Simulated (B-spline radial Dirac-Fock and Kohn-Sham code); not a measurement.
**Atomic livermorium: differential elastic cross section for electrons at 4.42 keV**

Calculated with a B-spline atomic structure program, using relativistic (Dirac) partial waves in the static field of the Dirac-Fock atom with Furness-McCarthy exchange, without polarisation or absorption potentials.

Input file task.json (cfg lists n, l and occupation; rrms is the nuclear radius in fm):

```json
{"items": [{
  "Z": 116,
  "q": 0,
  "cfg": [[1, 0, 2], [2, 0, 2], [2, 1, 6], [3, 0, 2], [3, 1, 6], [3, 2, 10], [4, 0, 2], [4, 1, 6], [4, 2, 10], [4, 3, 14], [5, 0, 2], [5, 1, 6], [5, 2, 10], [5, 3, 14], [6, 0, 2], [6, 1, 6], [6, 2, 10], [7, 0, 2], [7, 1, 4]],
  "A": 293,
  "rrms": 6.1226,
  "do": "elastic",
  "energies": [[4420.0, 0]],
  "theta": [5, 10, 15, 20, 25, 30, 35, 40, 45, 50, 55, 60, 65, 70, 75, 80, 85, 90, 95, 100, 105, 110, 115, 120, 125, 130, 135, 140, 145, 150, 155, 160, 165, 170, 175]
}]}
```

Launch: `python xray2_run.py task.json out`

```
θ (°)  dσ/dΩ (Å²/sr)  Sherman function
    5           15.4            -0.001
   10           2.21            -0.002
   15          0.711             0.007
   20          0.326             0.023
   25          0.178             0.025
   30          0.108            -0.005
   35         0.0704            -0.061
   40         0.0498            -0.109
   45         0.0384            -0.103
   50         0.0315            -0.031
   55         0.0264             0.080
   60         0.0216             0.194
   65         0.0168             0.281
   70         0.0124             0.304
   75        0.00889             0.204
   80        0.00672            -0.073
   85        0.00622            -0.394
   90        0.00729            -0.495
   95        0.00948            -0.395
  100         0.0120            -0.244
  105         0.0140            -0.104
  110         0.0148             0.018
  115         0.0138             0.132
  120         0.0112             0.253
  125        0.00753             0.411
  130        0.00387             0.651
  135        0.00155             0.793
  140        0.00186            -0.288
  145        0.00575            -0.424
  150         0.0135            -0.306
  155         0.0247            -0.215
  160         0.0379            -0.150
  165         0.0514            -0.102
  170         0.0631            -0.064
  175         0.0710            -0.031
```

The total elastic cross section is 1.92 Å², the first transport cross section 0.200 Å² and the second, weighted with (3/2) sin²θ, 0.235 Å². The mean deflection is ⟨1 − cos θ⟩ = 0.104, and 4.3 % of the collisions scatter beyond 90°.

On this grid of angles the cross section has minima near 85°, 135°.

Phase shifts modulo π (rad) for κ = −1 to −5: -1.488, -0.820, 0.493, -1.104, 0.748.
